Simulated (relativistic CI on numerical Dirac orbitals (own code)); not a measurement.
## Calculated levels, Rg55+

Method of calculation: Dirac-Coulomb-Breit CI, separate exchange-only KLI orbitals for each configuration, QED by a radiative potential, unscaled Slater integrals (own radial code, finite nucleus).

Configuration list (outside the closed core [Ar] 3d10): 4s2 4p6 4d10 4f10, 4s2 4p6 4d9 4f11, 4s2 4p6 4d8 4f12, 4s2 4p6 4d10 4f9 5s, 4s2 4p5 4d10 4f11, 4s2 4p6 4d10 4f8 5s2, 4s2 4p6 4d10 4f9 5p, 4s2 4p6 4d10 4f8 5s 5p, 4s2 4p6 4d9 4f10 5s, 4s2 4p4 4d10 4f12, 4s 4p6 4d10 4f11, 4s2 4p5 4d9 4f12, 4p6 4d10 4f12, 4s 4p6 4d9 4f12, 4p6 4d10 4f11 5s, 4p6 4d10 4f11 5p, 4p6 4d10 4f10 5s2. Levels of other configurations are missing.

The lowest level is 4s2 4p6 4d10 4f10 5I_8, with 48 % of that term; Hund's rules for 4s2 4p6 4d10 4f10 give 5I with J = 8, in agreement.

| No. | Configuration | Term | J | E (eV) | % | Next component (%) |
| --- | --- | --- | --- | --- | --- | --- |
| 1 | 4s2 4p6 4d10 4f10 | 5I | 8 | 0.0000 | 48 | 40 3K |
| 2 | 4s2 4p6 4d10 4f10 | 3G | 5 | 8.1288 | 47 | 16 5F |
| 3 | 4s2 4p6 4d10 4f10 | 3D | 2 | 9.2524 | 29 | 23 3P |
| 4 | 4s2 4p6 4d10 4f10 | 3H | 6 | 14.1963 | 48 | 25 5G |
| 5 | 4s2 4p6 4d10 4f10 | 3F | 4 | 16.1240 | 50 | 15 5F |
| 6 | 4s2 4p6 4d10 4f10 | 3F | 4 | 17.0248 | 38 | 25 1G |
| 7 | 4s2 4p6 4d10 4f10 | 1D | 2 | 23.9404 | 28 | 24 3P |
| 8 | 4s2 4p6 4d10 4f10 | 5I | 7 | 35.6290 | 71 | 25 3K |
| 9 | 4s2 4p6 4d10 4f10 | 3P | 0 | 36.6367 | 55 | 27 1S |
| 10 | 4s2 4p6 4d10 4f10 | 5I | 8 | 39.8265 | 40 | 24 1L |
| 11 | 4s2 4p6 4d10 4f10 | 5F | 5 | 43.3883 | 37 | 25 3H |
| 12 | 4s2 4p6 4d10 4f10 | 3G | 4 | 43.6330 | 39 | 26 5F |
| 13 | 4s2 4p6 4d10 4f10 | 5G | 6 | 44.4592 | 38 | 35 3H |
| 14 | 4s2 4p6 4d10 4f10 | 3L | 9 | 45.1280 | 79 | 21 3M |
| 15 | 4s2 4p6 4d10 4f10 | 5F | 3 | 45.2191 | 39 | 32 3D |
| 16 | 4s2 4p6 4d10 4f10 | 3D | 1 | 45.2387 | 54 | 24 5F |
| 17 | 4s2 4p6 4d10 4f10 | 5S | 2 | 45.5302 | 36 | 29 3F |
| 18 | 4s2 4p6 4d10 4f10 | 5G | 5 | 48.3298 | 47 | 21 5F |
| 19 | 4s2 4p6 4d10 4f10 | 3I | 7 | 48.3806 | 51 | 17 3K |
| 20 | 4s2 4p6 4d10 4f10 | 3M | 10 | 49.2200 | 81 | 19 1N |
| 21 | 4s2 4p6 4d10 4f10 | 5D | 4 | 50.0353 | 30 | 23 1G |
| 22 | 4s2 4p6 4d10 4f10 | 3F | 3 | 50.1126 | 45 | 26 5G |
| 23 | 4s2 4p6 4d10 4f10 | 1I | 6 | 52.2200 | 33 | 30 3H |
| 24 | 4s2 4p6 4d10 4f10 | 3G | 5 | 52.9653 | 31 | 26 3H |
| 25 | 4s2 4p6 4d10 4f10 | 5D | 3 | 54.3464 | 41 | 35 3F |
| 26 | 4s2 4p6 4d10 4f10 | 3H | 4 | 54.4808 | 35 | 30 1G |
| 27 | 4s2 4p6 4d10 4f10 | 3H | 6 | 54.5095 | 27 | 24 3I |
| 28 | 4s2 4p6 4d10 4f10 | 1D | 2 | 54.6714 | 35 | 20 3F |
| 29 | 4s2 4p6 4d10 4f10 | 3K | 8 | 56.3021 | 41 | 40 1L |
| 30 | 4s2 4p6 4d10 4f10 | 3I | 7 | 58.9398 | 33 | 33 1K |
| 31 | 4s2 4p6 4d10 4f10 | 5D | 1 | 60.4090 | 45 | 41 3P |
| 32 | 4s2 4p6 4d10 4f10 | 3F | 2 | 60.4943 | 54 | 17 3P |
| 33 | 4s2 4p6 4d10 4f10 | 1G | 4 | 60.6272 | 31 | 28 3H |
| 34 | 4s2 4p6 4d10 4f10 | 3G | 3 | 61.3364 | 38 | 27 3F |
| 35 | 4s2 4p6 4d10 4f10 | 3H | 5 | 62.9305 | 44 | 29 3G |
| 36 | 4s2 4p6 4d10 4f10 | 3G | 4 | 71.7783 | 47 | 19 3F |
| 37 | 4s2 4p6 4d10 4f10 | 3I | 6 | 72.8810 | 39 | 38 1I |
| 38 | 4s2 4p6 4d10 4f10 | 3F | 3 | 73.8714 | 52 | 21 3G |
| 39 | 4s2 4p6 4d10 4f10 | 3P | 0 | 74.4229 | 93 | 7 1S |
| 40 | 4s2 4p6 4d10 4f10 | 5I | 6 | 74.5583 | 64 | 22 3H |
| 41 | 4s2 4p6 4d10 4f10 | 3D | 2 | 76.2936 | 43 | 24 3F |
| 42 | 4s2 4p6 4d10 4f10 | 3P | 1 | 77.1660 | 54 | 32 3D |
| 43 | 4s2 4p6 4d10 4f10 | 3H | 5 | 77.6937 | 45 | 39 1H |
| 44 | 4s2 4p6 4d10 4f10 | 5I | 5 | 79.4536 | 32 | 25 3G |
| 45 | 4s2 4p6 4d10 4f10 | 3K | 7 | 80.2937 | 27 | 27 3I |
| 46 | 4s2 4p6 4d10 4f10 | 5I | 4 | 80.6102 | 29 | 20 1G |
| 47 | 4s2 4p6 4d10 4f10 | 3K | 8 | 80.7359 | 38 | 36 3M |
| 48 | 4s2 4p6 4d10 4f10 | 5F | 2 | 81.4383 | 63 | 32 1D |
| 49 | 4s2 4p6 4d10 4f10 | 3G | 3 | 82.5263 | 38 | 24 5F |
| 50 | 4s2 4p6 4d10 4f10 | 5S | 2 | 84.3785 | 34 | 23 1D |
| 51 | 4s2 4p6 4d10 4f10 | 3P | 1 | 84.5172 | 58 | 27 5F |
| 52 | 4s2 4p6 4d10 4f10 | 3M | 9 | 84.5725 | 79 | 21 3L |
| 53 | 4s2 4p6 4d10 4f10 | 5G | 4 | 85.0111 | 47 | 25 3F |
| 54 | 4s2 4p6 4d10 4f10 | 3G | 4 | 85.5150 | 25 | 25 3F |
| 55 | 4s2 4p6 4d10 4f10 | 3K | 6 | 86.3126 | 45 | 44 3H |
| 56 | 4s2 4p6 4d10 4f10 | 1L | 8 | 86.6577 | 40 | 38 3L |
| 57 | 4s2 4p6 4d10 4f10 | 3F | 2 | 87.5168 | 36 | 25 5G |
| 58 | 4s2 4p6 4d10 4f10 | 5D | 3 | 88.0336 | 33 | 25 3F |
| 59 | 4s2 4p6 4d10 4f10 | 3K | 7 | 88.4411 | 35 | 28 3L |
| 60 | 4s2 4p6 4d10 4f10 | 3I | 5 | 88.6484 | 41 | 23 3G |
| 61 | 4s2 4p6 4d10 4f10 | 3P | 0 | 89.2003 | 74 | 23 5D |
| 62 | 4s2 4p6 4d10 4f10 | 3I | 6 | 90.2320 | 42 | 32 1I |
| 63 | 4s2 4p6 4d10 4f10 | 1N | 10 | 92.5534 | 81 | 19 3M |
| 64 | 4s2 4p6 4d10 4f10 | 3H | 4 | 92.6378 | 39 | 38 3F |
| 65 | 4s2 4p6 4d10 4f10 | 3H | 5 | 92.7879 | 47 | 23 3G |
| 66 | 4s2 4p6 4d10 4f10 | 5D | 2 | 94.1135 | 54 | 27 3P |
| 67 | 4s2 4p6 4d10 4f10 | 3F | 3 | 95.0412 | 53 | 31 3G |
| 68 | 4s2 4p6 4d10 4f10 | 3K | 6 | 95.6719 | 49 | 36 3H |
| 69 | 4s2 4p6 4d10 4f10 | 1L | 8 | 96.5196 | 53 | 36 3K |
| 70 | 4s2 4p6 4d10 4f10 | 3G | 4 | 96.7789 | 39 | 39 3H |

Energies count from the lowest computed level.

The mean weight of the leading LS term, summed over parents, in these 70 levels is 45 %, and that of the leading jj configuration (from the same eigenvectors) 96 %, so jj coupling describes them better and the LS labels are nominal.

At this charge energies of transitions that change n are usually good to better than 1 %, and those within a shell (Δn = 0) to a few per cent.

LS names give the leading component of a level, which can be under half, so a name can repeat, a term be missing and a line seem to break the LS rules.

The calculation behind this took 14 s (wall time) on one thread (processor not recorded).
